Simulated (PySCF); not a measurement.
# C2H5BCl2: core ionisation energies

Species: BCl2Et, C2H5BCl2.
Z-matrix (Å and degrees, PBE0-D3(BJ)/def2-SVP geometry), rows numbered from 1:
```
B 
Cl  1  1.7553
Cl  1  1.7559  2  117.76
C   1  1.5619  2  121.14  3   176.05
C   4  1.5360  1  109.77  2   -87.22
H   4  1.1014  1  109.90  2   152.10
H   4  1.1018  1  110.01  2    33.55
H   5  1.1005  4  111.17  1   178.84
H   5  1.1010  4  111.30  1   -61.26
H   5  1.1010  4  111.37  1    58.86
```

Level of theory: delta-SCF UKS SCAN, pcX-2 on the ionised atom, pcseg-1 elsewhere, spin-free X2C (PySCF 2.14.0). Each binding energy is the total energy of the core-ionised species, with the hole localised on one atom, minus that of the ground state; both are solved self-consistently, so orbital relaxation is included.

**Question.** List the computed XPS lines with their assignment.

**Answer.** 
```tsv
atom(s)	bonded to	level	binding energy (eV)	2p1/2 (eV)	above the level's lowest (eV)	count
B1	2 Cl and C	B 1s	198.28	–	0.00	1
Cl2/Cl3	B	Cl 2p3/2	206.48	208.13	0.00	2
C4	C, 2 H and B	C 1s	290.72	–	0.00	1
C5	C and 3 H	C 1s	291.07	–	+0.35	1
Cl2/Cl3	B	Cl 1s	2829.08	–	0.00	2
```

Lowest listed C 1s: C4, bonded to C, 2 H and B. Highest, 0.35 eV above it: C5, bonded to C and 3 H.

**Question.** Which photon energy gives electrons from Cl 1s of Cl2 (atom 2)/Cl3 a kinetic energy of 150 eV, and what is their de Broglie wavelength?

**Answer.** hν = 2829.08 + 150 = 2979.08 eV, recoil neglected; λ = 12.264 Å/√(E/eV) = 1.00 Å.

**Question.** Express the binding energy of Cl 1s of Cl2/Cl3 in atomic units and per mole.

**Answer.** 2829.08 eV = 103.9668 Eh = 272965 kJ/mol.

The first atom of each set that the bonding makes equivalent was ionised and stands for the set. 2p3/2 and 2p1/2 are the ΔSCF energy of one spin-free 2p hole plus the eigenvalues of a spin–orbit and ligand-field matrix of the shell. 2p1/2 minus 2p3/2 (ligand field included): Cl 1.65 eV. The structure is a single PBE0-D3(BJ)/def2-SVP conformer in the gas phase; no vibrational or solvent corrections.

Time and hardware: the PySCF run behind this (10 atoms in its input) needed 66 s of wall time on one thread of Intel Xeon at 2.5 GHz, with a peak memory of 0.45 GiB. The host was shared with other jobs.
